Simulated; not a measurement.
Values are calculated unless marked as measured or tabulated.
Hg V, configuration [Xe] 4f14 5d8 (the NIST ground configuration).

Level of theory: Dirac Kohn-Sham, PW91, spin-unpolarised, spherical densities, point nucleus; open shells are shared between the two j in proportion to 2j + 1 (a radial shooting solver on a logarithmic mesh with Libxc functionals).

Energy parts (eV):
part                       energy
total                  -534969.41
kinetic                 617490.04
electron-nucleus      -1346107.39
Hartree                 203822.63
exchange-correlation    -10174.70

Orbitals (lengths in bohr, moments of r in powers of bohr; <r^-3> diverges for s and p1/2):
\begin{tabular}{lrrrrr}
orbital & occ. & eigenvalue (eV) & <1/r> & <r^-3> & small-component weight \\ \hline
1s1/2 & 2 & -83106.31 & 97.68 & - & 9.27e-02 \\
2s1/2 & 2 & -14759.07 & 24.05 & - & 2.13e-02 \\
2p1/2 & 2 & -14160.69 & 23.99 & - & 2.14e-02 \\
2p3/2 & 4 & -12212.09 & 19.41 & 21440 & 1.89e-02 \\
3s1/2 & 2 & -3541.004 & 8.822 & - & 7.12e-03 \\
3p1/2 & 2 & -3271.977 & 8.731 & - & 7.07e-03 \\
3p3/2 & 4 & -2840.346 & 7.537 & 5011 & 6.36e-03 \\
3d3/2 & 4 & -2395.815 & 7.436 & 876.6 & 6.24e-03 \\
3d5/2 & 6 & -2303.352 & 7.166 & 723.2 & 6.05e-03 \\
4s1/2 & 2 & -818.3776 & 3.737 & - & 2.43e-03 \\
4p1/2 & 2 & -703.1119 & 3.626 & - & 2.33e-03 \\
4p3/2 & 4 & -598.8508 & 3.212 & 1214 & 2.06e-03 \\
4d3/2 & 4 & -410.7077 & 3.011 & 191.3 & 1.86e-03 \\
4d5/2 & 6 & -391.2730 & 2.917 & 154.2 & 1.79e-03 \\
4f5/2 & 6 & -149.1325 & 2.555 & 32.74 & 1.42e-03 \\
4f7/2 & 8 & -144.9323 & 2.518 & 31.08 & 1.39e-03 \\
5s1/2 & 2 & -168.4390 & 1.532 & - & 6.30e-04 \\
5p1/2 & 2 & -130.1548 & 1.409 & - & 5.46e-04 \\
5p3/2 & 4 & -111.4311 & 1.261 & 215.2 & 4.65e-04 \\
5d3/2 & 3.2 & -58.6018 & 0.9895 & 22.42 & 2.96e-04 \\
5d5/2 & 4.8 & -56.3753 & 0.9577 & 17.74 & 2.80e-04 \\
6s1/2 & 0 & -45.8631 & 0.6103 & - & 1.29e-04 \\
6p1/2 & 0 & -36.5012 & 0.5334 & - & 1.01e-04 \\
6p3/2 & 0 & -33.6413 & 0.4919 & 33.71 & 8.94e-05 \\
\end{tabular}

The highest occupied level is 5d5/2 at -56.375 eV. Summed over all electrons, <r^2> = 33.91 bohr^2, which gives a Langevin (diamagnetic) susceptibility term of -26.9 x 10^-6 cm^3/mol.

The calculation behind this took 0.21 s (wall time) on one thread (processor not recorded).
